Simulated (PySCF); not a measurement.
One of the candidates below gave these computed data.

All candidates are C5H9NS.

- UV, strongest line: among the 8 lowest singlet transitions: S2 at 6.33 eV (196 nm, f = 0.033) [TDDFT CAM-B3LYP/def2-SVPD]
- Polarisability: 84.8 au [CAM-B3LYP/def2-SVPD]
- 13C NMR: chemical shifts (computed TMS as zero) by class: 122.3 (1 C), 37.4 (1 C), 37.4 (1 C), 22.9 (1 C), 19.3 (1 C) ppm [GIAO PBE0/pcSseg-1]
- Triplet: lowest triplet excitation (Tamm–Dancoff): 5.08 eV [TDA CAM-B3LYP/def2-SVPD]
- Rotational structure: rotational constants A, B, C: 4.170, 1.033, 0.895 GHz [GFN2-xTB]
- Dipole: 3.62 D [CAM-B3LYP/def2-SVPD]
- 1H NMR: chemical shifts (computed TMS as zero) by class: 2.68 (2 H), 2.57 (2 H), 2.37 (2 H), 1.31 (3 H) ppm [GIAO PBE0/pcSseg-1]

The electronic properties come from PySCF, for the isolated species, density fitting. Levels stand in brackets. The structure is a single GFN2-xTB conformer in the gas phase; no vibrational or solvent corrections. Each NMR value is the plain mean over a class of atoms that symmetry, rotation or inversion makes alike.

**Question.** Which candidate is it?
A. `CCSCCC#N`
B. `C=NC[C@@H]1C[C@@H]1S`
C. `C/N=C/C=C\SC`
D. `N[C@]12C[C@](S)(C1)C2`
E. `C=CC(=S)N(C)C`

**Answer.** A. It is `CCSCCC#N`. Numbering: `[CH3:1][CH2:2][S:3][CH2:4][CH2:5][C:6]#[N:7]`. Its formula, C5H9NS, gives 2 degrees of unsaturation: 0 rings and 2 π bonds in the structure found. 5 carbons fall into 5 classes; from least to most shielded: nitrile carbon [C6] (122.3 ppm), sp3 carbon bound to sulfur [C4] (37.4 ppm), sp3 carbon bound to sulfur [C2] (37.4 ppm), sp3 carbon next to a nitrile [C5] (22.9 ppm), methyl carbon [C1] (19.3 ppm). Hydrogen classes from least to most shielded: 2 H on an sp3 carbon bound to sulfur, C4 (2.68 ppm, a mean of values up to 1.0 ppm apart in this geometry), 2 H on an sp3 carbon bound to sulfur, C2 (2.57 ppm), 2 H on an sp3 carbon next to a nitrile, C5 (2.37 ppm), 3 H on a methyl carbon, C1 (1.31 ppm). The optimised geometry has point group C1 and is an asymmetric top.

The others, at the same levels:
- `C=NC[C@@H]1C[C@@H]1S` fails: its computed 13C shifts are 155.6 (1 C), 68.6 (1 C), 20.5 (1 C), 19.3 (1 C), 17.1 (1 C) ppm, 1H shifts are 7.77 (1 H), 7.28 (1 H), 4.90 (1 H), 4.19 (1 H), 3.59 (1 H), 2.22 (1 H), 1.04 (1 H), 0.79 (1 H), 0.62 (1 H) ppm and rotational constant A is 3.392 GHz (against 4.170 GHz).
- `N[C@]12C[C@](S)(C1)C2` fails: it has 3 carbon classes against 5; its computed 13C shifts are 59.9 (3 C), 51.4 (1 C), 36.6 (1 C) ppm, 1H shifts are 2.06 (1 H), 1.60 (6 H), 1.28 (2 H) ppm and rotational constant A is 6.012 GHz (against 4.170 GHz).
- `C=CC(=S)N(C)C` fails: its computed 13C shifts are 203.7 (1 C), 141.7 (1 C), 137.5 (1 C), 44.0 (1 C), 39.6 (1 C) ppm, 1H shifts are 7.12 (1 H), 6.62 (1 H), 5.98 (1 H), 3.76 (3 H), 3.19 (3 H) ppm and lowest triplet excitation (Tamm–Dancoff) is 2.50 eV (against 5.08 eV).
- `C/N=C/C=C\SC` fails: its computed 13C shifts are 159.7 (1 C), 158.1 (1 C), 118.7 (1 C), 45.1 (1 C), 26.6 (1 C) ppm, 1H shifts are 8.18 (1 H), 7.11 (1 H), 6.33 (1 H), 3.82 (3 H), 1.78 (3 H) ppm and smallest rotational constant is 1.129 GHz (against 0.895 GHz).

Each candidate is one conformer, not necessarily the lowest. The conformers computed, where there is a choice (atom-mapped SMILES and torsion angles):
- `[CH3:1][CH2:2][S:3][CH2:4][CH2:5][C:6]#[N:7]`: C1–C2–S3–C4 68°, C2–S3–C4–C5 -102°, S3–C4–C5–C6 177°
- `[CH2:1]=[N:2][CH2:3][C@@H:4]1[CH2:5][C@@H:6]1[SH:7]`: C1–N2–C3–C4 121°, N2–C3–C4–C5 140°, H–S7–C6–C5 -114°
- `[NH2:1][C@:2]12[CH2:3][C@:4]([SH:5])([CH2:6]1)[CH2:7]2`: H–N1–C2–C3 62°, H–N1–C2–C3 -60°, H–S5–C4–C3 180°
- `[CH2:1]=[CH:2][C:3](=[S:4])[N:5]([CH3:6])[CH3:7]`: C1–C2–C3–S4 -26°, C2–C3–N5–C6 172°
- `[CH3:1]/[N:2]=[CH:3]/[CH:4]=[CH:5]\[S:6][CH3:7]`: N2–C3–C4–C5 1°, C4–C5–S6–C7 179°

Wall time of the runs with 16 atoms in the input: PBE0/pcSseg-1 NMR shielding (5 runs), 11 to 70 s each; TDDFT B3LYP/def2-SVPD, 55 s; TDDFT CAM-B3LYP/def2-SVPD (2 runs), 45 to 78 s each; TDDFT PBE0/def2-SVPD (2 runs), 52 to 73 s each. They ran on one thread of various AMD EPYC and Arm Neoverse processors (where recorded). Each time covers all that its run computed. Some hosts were shared with other jobs, which can slow a run.
